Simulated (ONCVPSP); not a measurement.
Building the ONCV potential for Hf (Z = 72) (PBE, fully relativistic).

The input file (ONCVPSP 4.0.1):

```
# ATOM AND REFERENCE CONFIGURATION
# atsym  z   nc   nv     iexc    psfile
  Hf 72.00   10    4        4      upf
#
#   n    l    f
    1    0    2.00
    2    0    2.00
    2    1    6.00
    3    0    2.00
    3    1    6.00
    3    2   10.00
    4    0    2.00
    4    1    6.00
    4    2   10.00
    4    3   14.00
    5    0    2.00
    5    1    6.00
    5    2    2.00
    6    0    2.00
#
# PSEUDOPOTENTIAL AND OPTIMIZATION
# lmax
    2
#
#   l,   rc,      ep,       ncon, nbas, qcut
    0    1.65    0.00    5    9    9.40
    1    2.25    0.00    5    8    6.20
    2    3.15    0.00    3    8    5.20
#
# LOCAL POTENTIAL
# lloc, lpopt,  rc(5),   dvloc0
    4    5    1.55    2.00
#
# VANDERBILT-KLEINMAN-BYLANDER PROJECTORs
# l, nproj, debl
    0    2    2.80
    1    2    3.10
    2    3    1.80
#
# MODEL CORE CHARGE
# icmod, fcfact, rcfact
    3    3.25    1.30
#
# LOG DERIVATIVE ANALYSIS
# epsh1, epsh2, depsh
   -4.00    5.00    0.02
#
# OUTPUT GRID
# rlmax, drl
    6.00    0.01
#
# TEST CONFIGURATIONS
# ncnf
    4
# nvcnf
#   n    l    f
    4
    5    0    2.00
    5    1    6.00
    5    2    2.00
    6    0    1.00
#
    4
    5    0    2.00
    5    1    6.00
    5    2    2.00
    6    0    0.00
#
    4
    5    0    2.00
    5    1    6.00
    5    2    1.00
    6    0    0.00
#
    4
    5    0    2.00
    5    1    6.00
    5    2    3.00
    6    0    0.00
#
```

Command:

```bash
oncvpspr.x < Hf.dat > Hf.out
```

The program printed (shortened: citation, most of the input echo, consistency checks and plot data are left out):

```
ONCVPSP  (Optimized Norm-Conservinng Vanderbilt PSeudopotential)
relativistic version 4.0.1

#   n    l    f        energy (Ha)
    1    0    2.00    -2.3961014D+03
    2    0    2.00    -4.0950707D+02
    2    1    6.00    -3.4726729D+02    -3.9107090D+02
    3    0    2.00    -9.3301918D+01
    3    1    6.00    -7.5749869D+01    -8.5137295D+01
    3    2   10.00    -5.9900848D+01    -6.1947932D+01
    4    0    2.00    -1.8796545D+01
    4    1    6.00    -1.3304769D+01    -1.5452735D+01
    4    2   10.00    -7.4208229D+00    -7.8141251D+00
    4    3   14.00    -5.8842659D-01    -6.5250635D-01
    5    0    2.00    -2.4571736D+00
    5    1    6.00    -1.2266093D+00    -1.5120696D+00
    5    2    2.00    -9.2551823D-02    -1.0902839D-01
    6    0    2.00    -1.8781596D-01

Reference configufation results
  iterations    35
  all-electron total energy (Ha)   -1.50976847D+04

Begin loop to  construct optimized pseudo wave functions
and semi-local pseudopoentials for all angular momenta

Calculating optimized projector #   1

 for l=   0

    Fraction of norm inside rc  0.906511
    Optimizing pswf for qcut=   9.40 a_B^-1,  ecut=  44.19 Ha
    Residual kinetic energy error=  2.60D-07 Ha
 ERROR pspot:  first pseudo wave function has node,          program will stop
 ERROR pspot: try changing psp parameters for this l
```

The run stopped because the optimised pseudo-wave of the first projector has a node, so the radial equation cannot be inverted for a potential.

The run took about 0.39 s on one core of a shared server CPU.
